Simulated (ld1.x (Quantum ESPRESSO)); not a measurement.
Logarithmic derivatives: Te (Z = 52), ultrasoft

| Property | Result |
| --- | --- |
| Element | tellurium |
| Generator | ld1.x (Quantum ESPRESSO) 7.5 |
| Type | ultrasoft |
| Functional | PBE |
| Relativity | scalar-relativistic |
| Frozen core | [Kr] 4d10 |
| Valence charge | 6 |
| Reference configuration | 5s1.5 5p4.5 |
| Partial waves | 5s (bound): rcut 1.35, rcutus 1.80 bohr; 5s channel at 2 Ry: rcut 1.35, rcutus 1.80 bohr; 5p (bound): rcut 1.95, rcutus 2.15 bohr; 5p channel at 2.6 Ry: rcut 1.95, rcutus 2.15 bohr; 5d channel at 0.3 Ry: rcut 1.75, rcutus 2.15 bohr |
| Local potential | all-electron potential smoothed inside 1.85 bohr (lloc = -1) |
| Core correction | none |
| Augmentation charge | PSQ, inside the norm-conserving radii |

The phase is arctan(r·u′/u) with u = r·R(r), unwrapped; energies in Ry, scanned from -3 to 5 Ry. A pole is an energy at which the radial function vanishes at the test radius. The pseudo phase is shifted by a multiple of π to meet the all-electron one at the reference energy, and phase errors are pseudo minus all-electron; the curves can meet again beyond the range given. Levels narrower than the energy grid can be missing from the lists of poles.

For each channel, where are the poles, and over which energies does the pseudopotential scatter like the atom?

| channel | radius (bohr) | reference energy (Ry) | poles, all-electron | poles, pseudo | unbroken range about the reference energy with phases within 0.05 rad | phase error 1 Ry above the reference energy (rad) |
| --- | --- | --- | --- | --- | --- | --- |
| s | 2.35 | -1.14 | 0.55 | 0.55, 4.67 | below 4.3 | -0.000 |
| p | 2.35 | -0.46 | 2.07 | 2.07 | the whole range | -0.000 |
| d | 2.35 | 0.30 | 4.72 | 2.95 | -2.5 to 0.9 | -0.170 |

Phases in the s channel:

```
E (Ry)  all-electron  pseudo
 -3.00         1.168   1.168
 -2.76         1.118   1.118
 -2.52         1.049   1.048
 -2.28         0.945   0.945
 -2.04         0.777   0.776
 -1.80         0.483   0.483
 -1.56        -0.012  -0.012
 -1.32        -0.580  -0.580
 -1.08        -0.968  -0.968
 -0.84        -1.188  -1.188
 -0.60        -1.319  -1.319
 -0.36        -1.405  -1.405
 -0.12        -1.465  -1.465
  0.12        -1.511  -1.511
  0.36        -1.547  -1.547
  0.60        -1.577  -1.577
  0.84        -1.603  -1.603
  1.08        -1.626  -1.626
  1.32        -1.647  -1.647
  1.56        -1.668  -1.668
  1.80        -1.688  -1.688
  2.04        -1.708  -1.708
  2.28        -1.729  -1.729
  2.52        -1.751  -1.751
  2.76        -1.775  -1.776
  3.00        -1.803  -1.803
  3.24        -1.834  -1.835
  3.48        -1.872  -1.874
  3.72        -1.918  -1.923
  3.96        -1.977  -1.987
  4.20        -2.055  -2.083
  4.44        -2.163  -2.276
  4.68        -2.322  -4.794
  4.92        -2.562  -5.465
```

The calculation behind this needed 1.1 s (wall time) on one thread (processor not recorded).
